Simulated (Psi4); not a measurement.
Psi4 was given this input:
```
memory 2 GB

molecule mol {
0 3
Ge   -0.000000   -0.000000   -1.581567
Te    0.000000    0.000000    0.973272
}

set {
  basis 3-21g
  reference uks
  scf_type pk
}

energy('m06-l')
print_variables()
```

Q: What is the computed dipole moment (M06-L/3-21G in Psi4)?

A: 0.24 D

Q: Predict the total energy from M06-L/3-21G.

A: -8652.4705 Eh

Q: What is the computed nuclear repulsion energy (M06-L/3-21G)?

A: 344.6600 Eh

The input sets a triplet, which is an excited state of GeTe: the ground state is a closed-shell singlet. The dipole moment and total energy belong to the triplet on which the SCF converged, which isn't shown to be the lowest triplet.
